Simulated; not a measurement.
Molecule: C6H11, charge 0, multiplicity 2. It need not be the lowest isomer of its formula. 
Geometry from a B3LYP-D3(BJ)/def2-TZVP optimisation:
```xyz
17

C     -0.7058    -0.3394    -0.6211
C     -1.3126     1.0022    -0.8446
C     -1.5639    -1.4424    -0.1057
C      0.7833    -0.4321    -0.4576
C      1.2190     0.0382     0.9083
C      1.9291     1.1340     1.1445
H     -1.4443     1.5545     0.0992
H     -0.6848     1.6274    -1.4841
H     -2.3017     0.9229    -1.3026
H     -2.5409    -1.4527    -0.5959
H     -1.7626    -1.3417     0.9740
H     -1.0966    -2.4196    -0.2491
H      1.1049    -1.4695    -0.6002
H      1.2853     0.1763    -1.2161
H      0.8767    -0.5640     1.7458
H      2.1857     1.4407     2.1506
H      2.2837     1.7628     0.3352
```
Charge 0, spin multiplicity 2.

Quantity: atomisation energy (electronic, to ground-state atoms), in kJ/mol. Valence correlation only, unless marked. Open shells are spin-unrestricted. Spin-orbit coupling is left out. Non-relativistic unless marked X2C. The coupled-cluster limit lacks core correlation, which all-electron functionals hold. CBS(X,Y): correlation extrapolated as X^-3; Hartree-Fock from the larger set. [CCSD(T)-MP2]/basis is that difference in the basis named.

```
level                                                     program  atomisation energy (kJ/mol)
-------------------------------------------------  --------------  ---------------------------
r2SCAN-D3(BJ)/def2-TZVPD                          unnamed + dftd3                   (withheld)
B97M-V/def2-TZVPD                                         unnamed                   (withheld)
B3LYP/def2-TZVPD                                          unnamed                       6828.2
HSE06-D3(BJ)/def2-TZVPD                           unnamed + dftd3                   (withheld)
CAM-B3LYP/def2-TZVPD                                      unnamed                   (withheld)
LC-wPBE/def2-TZVPD                                        unnamed                       6866.2
B2PLYP-D4/def2-TZVPD                              unnamed + dftd4                       6808.7
SCS-MP2/6-31G                                             unnamed                       6019.4
SCS-MP2/cc-pVDZ                                           unnamed                       6423.4
CCSD/STO-3G                                               unnamed                       7156.7
CCSD/6-31G                                                unnamed                       5999.7
X2C-CCSD(T)/cc-pVTZ-DK                                    unnamed                       6705.5
RI-MP2/CBS(cc-pVTZ,cc-pVQZ)+[CCSD(T)-MP2]/cc-pVTZ         unnamed                       6857.8
```

**Question.** Fill in the missing entries.

**Answer.** 
- r2SCAN-D3(BJ)/def2-TZVPD, atomisation energy (kJ/mol): 6899.9
- B97M-V/def2-TZVPD, atomisation energy (kJ/mol): 6875.3
- HSE06-D3(BJ)/def2-TZVPD, atomisation energy (kJ/mol): 6935.4
- CAM-B3LYP/def2-TZVPD, atomisation energy (kJ/mol): 6872.8
